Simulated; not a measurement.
Species: BNH$_{6}$, charge 0, singlet. BNH6 (SMILES B.N).
B3LYP-D3(BJ)/def2-TZVP minimum from the program:
```
N
H 1 1.0159
H 1 1.0159 2 107.96
H 1 1.0159 2 107.96 3 -116.47
B 1 1.6582 2 110.95 3 121.77
H 5 1.2082 1 104.94 2 -60.00
H 5 1.2082 6 113.60 1 -114.06
H 5 1.2082 6 113.60 7 -131.87
```
Charge 0, spin multiplicity 1.

Property: atomisation energy (electronic, to ground-state atoms), in kcal/mol. Open shells are spin-unrestricted; no spin-orbit coupling. CBS(X,Y): correlation extrapolated as X^-3, Hartree-Fock from the larger set. A bracket is a step between two methods taken in the basis named. The functionals are non-relativistic, so their misses hold any scalar relativity. Double hybrids freeze cores in their MP2 part. 'core' is core correlation in cc-pwCVTZ, 'X2C' scalar relativity in cc-pVTZ-DK, both at CCSD(T). Where a partner has so few electrons that a lower coupled-cluster level is exact, that level stands in.

CCSD(T)/CBS(cc-pVTZ,cc-pVQZ) + [CCSDT(Q) - CCSD(T)]/cc-pVTZ + core + X2C gives 611.7 kcal/mol.

How far off this value is PBE/def2-TZVPD, in which direction, and which of these levels come nearer: B3LYP/def2-TZVPD, PBE0/def2-TZVPD, B2PLYP/def2-TZVPD, CCSD(T)/CBS(cc-pVTZ,cc-pVQZ) + core + X2C?

PBE gives 613.7 kcal/mol, 2.0 kcal/mol above it. Differences of the others: B3LYP/def2-TZVPD 1.3; PBE0/def2-TZVPD -4.5; B2PLYP/def2-TZVPD -7.2; CCSD(T)/CBS(cc-pVTZ,cc-pVQZ) + core + X2C -0.1 kcal/mol. Nearer than PBE: B3LYP/def2-TZVPD, CCSD(T)/CBS(cc-pVTZ,cc-pVQZ) + core + X2C.
